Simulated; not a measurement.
Species: Ts I. Configuration: [Rn] 5f14 6d10 7s2 7p5 (a chosen configuration; the ground configuration is not known).

All-electron calculation, non-relativistic Kohn-Sham, PBE, spin-polarised, spherical densities, point nucleus; open shells are filled with parallel spins first (spin-orbit coupling, left out, can overturn this in heavy ions); relativity is left out, which matters for an element this heavy. Program: a radial shooting solver on a logarithmic mesh with Libxc functionals.

Energy parts (Ry):
total: -90811.8279
kinetic: 90797.7712
electron-nucleus: -214918.0490
Hartree: 34593.9819
exchange-correlation: -1285.5320

Orbitals (lengths in bohr, moments of r in powers of bohr):
[
 {"orbital": "1s up", "occ.": "1", "eigenvalue (Ry)": "-12163.22", "<r>": "0.01290", "<1/r>": "116.4", "<r^4>": "1.243e-07", "<r^2>": "0.0002223"},
 {"orbital": "1s down", "occ.": "1", "eigenvalue (Ry)": "-12163.22", "<r>": "0.01290", "<1/r>": "116.4", "<r^4>": "1.243e-07", "<r^2>": "0.0002223"},
 {"orbital": "2s up", "occ.": "1", "eigenvalue (Ry)": "-2216.812", "<r>": "0.05355", "<1/r>": "27.88", "<r^4>": "0.00001873", "<r^2>": "0.003355"},
 {"orbital": "2s down", "occ.": "1", "eigenvalue (Ry)": "-2216.811", "<r>": "0.05355", "<1/r>": "27.88", "<r^4>": "0.00001873", "<r^2>": "0.003355"},
 {"orbital": "2p up", "occ.": "3", "eigenvalue (Ry)": "-2161.334", "<r>": "0.04503", "<1/r>": "27.94", "<r^4>": "0.00001145", "<r^2>": "0.002449"},
 {"orbital": "2p down", "occ.": "3", "eigenvalue (Ry)": "-2161.334", "<r>": "0.04503", "<1/r>": "27.94", "<r^4>": "0.00001145", "<r^2>": "0.002449"},
 {"orbital": "3s up", "occ.": "1", "eigenvalue (Ry)": "-607.6519", "<r>": "0.1310", "<1/r>": "11.21", "<r^4>": "0.0005598", "<r^2>": "0.01951"},
 {"orbital": "3s down", "occ.": "1", "eigenvalue (Ry)": "-607.6515", "<r>": "0.1310", "<1/r>": "11.21", "<r^4>": "0.0005598", "<r^2>": "0.01951"},
 {"orbital": "3p up", "occ.": "3", "eigenvalue (Ry)": "-579.0589", "<r>": "0.1235", "<1/r>": "11.19", "<r^4>": "0.0004744", "<r^2>": "0.01760"},
 {"orbital": "3p down", "occ.": "3", "eigenvalue (Ry)": "-579.0584", "<r>": "0.1235", "<1/r>": "11.19", "<r^4>": "0.0004744", "<r^2>": "0.01760"},
 {"orbital": "3d up", "occ.": "5", "eigenvalue (Ry)": "-525.5804", "<r>": "0.1060", "<1/r>": "11.17", "<r^4>": "0.0002886", "<r^2>": "0.01304"},
 {"orbital": "3d down", "occ.": "5", "eigenvalue (Ry)": "-525.5799", "<r>": "0.1060", "<1/r>": "11.17", "<r^4>": "0.0002886", "<r^2>": "0.01304"},
 {"orbital": "4s up", "occ.": "1", "eigenvalue (Ry)": "-177.0981", "<r>": "0.2684", "<1/r>": "5.321", "<r^4>": "0.009152", "<r^2>": "0.08090"},
 {"orbital": "4s down", "occ.": "1", "eigenvalue (Ry)": "-177.0975", "<r>": "0.2684", "<1/r>": "5.321", "<r^4>": "0.009152", "<r^2>": "0.08090"},
 {"orbital": "4p up", "occ.": "3", "eigenvalue (Ry)": "-162.8171", "<r>": "0.2650", "<1/r>": "5.259", "<r^4>": "0.008978", "<r^2>": "0.07938"},
 {"orbital": "4p down", "occ.": "3", "eigenvalue (Ry)": "-162.8165", "<r>": "0.2650", "<1/r>": "5.259", "<r^4>": "0.008977", "<r^2>": "0.07938"},
 {"orbital": "4d up", "occ.": "5", "eigenvalue (Ry)": "-135.9249", "<r>": "0.2555", "<1/r>": "5.141", "<r^4>": "0.008321", "<r^2>": "0.07469"},
 {"orbital": "4d down", "occ.": "5", "eigenvalue (Ry)": "-135.9243", "<r>": "0.2555", "<1/r>": "5.141", "<r^4>": "0.008321", "<r^2>": "0.07469"},
 {"orbital": "4f up", "occ.": "7", "eigenvalue (Ry)": "-97.93950", "<r>": "0.2336", "<1/r>": "4.975", "<r^4>": "0.006427", "<r^2>": "0.06250"},
 {"orbital": "4f down", "occ.": "7", "eigenvalue (Ry)": "-97.93892", "<r>": "0.2336", "<1/r>": "4.975", "<r^4>": "0.006427", "<r^2>": "0.06250"},
 {"orbital": "5s up", "occ.": "1", "eigenvalue (Ry)": "-46.41424", "<r>": "0.5176", "<1/r>": "2.667", "<r^4>": "0.1224", "<r^2>": "0.2986"},
 {"orbital": "5s down", "occ.": "1", "eigenvalue (Ry)": "-46.41312", "<r>": "0.5176", "<1/r>": "2.667", "<r^4>": "0.1224", "<r^2>": "0.2986"},
 {"orbital": "5p up", "occ.": "3", "eigenvalue (Ry)": "-39.99210", "<r>": "0.5274", "<1/r>": "2.589", "<r^4>": "0.1348", "<r^2>": "0.3113"},
 {"orbital": "5p down", "occ.": "3", "eigenvalue (Ry)": "-39.99092", "<r>": "0.5274", "<1/r>": "2.589", "<r^4>": "0.1348", "<r^2>": "0.3113"},
 {"orbital": "5d up", "occ.": "5", "eigenvalue (Ry)": "-28.22793", "<r>": "0.5498", "<1/r>": "2.426", "<r^4>": "0.1674", "<r^2>": "0.3412"},
 {"orbital": "5d down", "occ.": "5", "eigenvalue (Ry)": "-28.22659", "<r>": "0.5498", "<1/r>": "2.426", "<r^4>": "0.1674", "<r^2>": "0.3412"},
 {"orbital": "5f up", "occ.": "7", "eigenvalue (Ry)": "-12.85668", "<r>": "0.6024", "<1/r>": "2.133", "<r^4>": "0.2728", "<r^2>": "0.4170"},
 {"orbital": "5f down", "occ.": "7", "eigenvalue (Ry)": "-12.85499", "<r>": "0.6024", "<1/r>": "2.133", "<r^4>": "0.2727", "<r^2>": "0.4170"},
 {"orbital": "6s up", "occ.": "1", "eigenvalue (Ry)": "-9.05309", "<r>": "1.040", "<1/r>": "1.265", "<r^4>": "1.992", "<r^2>": "1.201"},
 {"orbital": "6s down", "occ.": "1", "eigenvalue (Ry)": "-9.04994", "<r>": "1.040", "<1/r>": "1.265", "<r^4>": "1.991", "<r^2>": "1.200"},
 {"orbital": "6p up", "occ.": "3", "eigenvalue (Ry)": "-6.73504", "<r>": "1.107", "<1/r>": "1.180", "<r^4>": "2.627", "<r^2>": "1.365"},
 {"orbital": "6p down", "occ.": "3", "eigenvalue (Ry)": "-6.73178", "<r>": "1.107", "<1/r>": "1.181", "<r^4>": "2.622", "<r^2>": "1.364"},
 {"orbital": "6d up", "occ.": "5", "eigenvalue (Ry)": "-2.90090", "<r>": "1.312", "<1/r>": "0.9844", "<r^4>": "5.710", "<r^2>": "1.943"},
 {"orbital": "6d down", "occ.": "5", "eigenvalue (Ry)": "-2.89496", "<r>": "1.310", "<1/r>": "0.9856", "<r^4>": "5.652", "<r^2>": "1.936"},
 {"orbital": "7s up", "occ.": "1", "eigenvalue (Ry)": "-0.99579", "<r>": "2.469", "<1/r>": "0.5081", "<r^4>": "68.68", "<r^2>": "6.818"},
 {"orbital": "7s down", "occ.": "1", "eigenvalue (Ry)": "-0.95945", "<r>": "2.466", "<1/r>": "0.5096", "<r^4>": "68.96", "<r^2>": "6.812"},
 {"orbital": "7p up", "occ.": "3", "eigenvalue (Ry)": "-0.48728", "<r>": "2.949", "<1/r>": "0.4231", "<r^4>": "153.2", "<r^2>": "9.855"},
 {"orbital": "7p down", "occ.": "2", "eigenvalue (Ry)": "-0.44999", "<r>": "2.969", "<1/r>": "0.4215", "<r^4>": "160.7", "<r^2>": "10.02"}
]

The highest occupied level is 7p down at -6.122 eV. The electron density at the nucleus is 1.165e+06 e/bohr^3. Spin moment in Bohr magnetons: 1.

Cost: the run behind this needed 3.8 s of wall time on one thread (processor not recorded).
